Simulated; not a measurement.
Values are calculated unless marked as measured or tabulated.
Species: Np3+. Configuration: [Hg] 5f4 6p5 7s1 (not the ground configuration).

Level of theory: non-relativistic Kohn-Sham, HCTH/407, spin-unpolarised, spherical densities, point nucleus; relativity is left out, which matters for an element this heavy (a radial shooting solver on a logarithmic mesh with Libxc functionals).

Energy parts (hartree):
part                       energy
total                 -26349.7066
kinetic                26344.5568
electron-nucleus      -62405.2189
Hartree                10169.7513
exchange-correlation    -458.7958

Orbitals (lengths in bohr, moments of r in powers of bohr; <r^-3> diverges for s and p1/2):
1s: occ. 2; eigenvalue (hartree) -3776.108
2s: occ. 2; eigenvalue (hartree) -657.6395
2p: occ. 6; eigenvalue (hartree) -636.6909; <r^-3> 29110
3s: occ. 2; eigenvalue (hartree) -167.1602
3p: occ. 6; eigenvalue (hartree) -156.8617; <r^-3> 6606
3d: occ. 10; eigenvalue (hartree) -137.5976; <r^-3> 1204
4s: occ. 2; eigenvalue (hartree) -43.17903
4p: occ. 6; eigenvalue (hartree) -38.40416; <r^-3> 1715
4d: occ. 10; eigenvalue (hartree) -29.48881; <r^-3> 287.4
4f: occ. 14; eigenvalue (hartree) -17.10790; <r^-3> 74.35
5s: occ. 2; eigenvalue (hartree) -10.24917
5p: occ. 6; eigenvalue (hartree) -8.38713; <r^-3> 412.6
5d: occ. 10; eigenvalue (hartree) -5.12434; <r^-3> 57.73
5f: occ. 4; eigenvalue (hartree) -1.42864; <r^-3> 7.962
6s: occ. 2; eigenvalue (hartree) -2.33253
6p: occ. 5; eigenvalue (hartree) -1.78900; <r^-3> 72.39
7s: occ. 1; eigenvalue (hartree) -0.78352

The highest occupied level is 7s at -21.321 eV. The electron density at the nucleus is 5.803e+05 e/bohr^3. Summed over all electrons, <r^2> = 62.83 bohr^2, which gives a Langevin (diamagnetic) susceptibility term of -49.8 x 10^-6 cm^3/mol. The density falls to 0.001 e/bohr^3 at r = 4.42 bohr.

The run behind this took 0.15 s (wall time) on one thread (processor not recorded).
